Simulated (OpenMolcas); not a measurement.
V3+ with 2 ligands (hydrogen cyanide (N-bound)) in linear coordination (D∞h) at 1.76 Å. Ligand basis ANO-RCC-VDZP.
```
V     0.0000    0.0000    0.0000
N     0.0000    0.0000    1.7600
C     0.0000    0.0000    2.9100
H     0.0000    0.0000    3.9800
N     0.0000    0.0000   -1.7600
C     0.0000    0.0000   -2.9100
H     0.0000    0.0000   -3.9800
```

```json
{
 "Program": "OpenMolcas",
 "Method": "SS-CASPT2, IPEA 0.25 Eh, imaginary shift 0.1 Eh (closed shells correlated: 3s 3p and the ligand valence shells)",
 "Basis": "ANO-RCC-VDZP [5s4p2d1f]",
 "Scalar Hamiltonian": "DKH2, point nucleus",
 "Active space": "2 electrons in 5 orbitals (3d)",
 "State averaging": "2S+1 = 3 even, 10 roots; 2S+1 = 1 even, 15 roots",
 "Spin-orbit coupling": "state interaction with AMFI integrals over the reference wave functions"
}
```

What is the spin-free ground state (labels by Λ)?

3Φ, 2-fold in its orbital part; it has the highest spin that d2 allows.

Where is the first state of the same spin?

3Σ at 822 cm-1 above the ground state.

What are the lowest two levels with spin-orbit coupling?

A 2-fold level with g = 0.00, 0.00, 2.00, then a 2-fold level 300 cm-1 above it. Their leading multiplicities are 3 (100 %) and 3 (100 %).

What is χT at 300 K, and how does it compare with the textbook value?

The lowest level has 2S+1 = 3, for which the spin-only value is χT = S(S+1) / 2 = 1.000 cm3 K/mol (g = 2). The computed 0.946 at 300 K differs by -0.054, through orbital momentum, spin-orbit coupling and any other state in reach.

Roots that are degenerate in the reference are averaged as groups; the widest CASPT2 spread within a group is 20 cm-1 (the 2-fold group of multiplicity 1 near 16900 cm-1 above the lowest state of its run). Shifts and gaps below about the spread of the groups concerned are not significant. The least metal-like active orbital is 75 % on the metal (Löwdin) and no ligand orbital is active, so the numbers are rough. Ligand-to-metal charge-transfer states are missing. With no ligand orbital active B as a rule stays too high, so bands that hang on it stand too high and its fall with covalency is understated. No π* orbital is active, which lowers the field, and the bond length is a model value, so 10Dq can be off either way by tens of per cent, and charge-transfer states below the high d-d states are missing. No measured value stands beside these numbers; the geometry was imposed, not optimised, and the real ion may take another.

With an even number of electrons the g values are those of a degenerate or nearly degenerate non-Kramers pair.

Time and hardware: the OpenMolcas run behind this (7 atoms in its input) took 18 s on one thread of Arm Neoverse V1. The command was `OMP_NUM_THREADS=1 MOLCAS_MEM=2457 MOLCAS_PROJECT=a pymolcas a.inp > a.log`. The host was shared with other jobs.
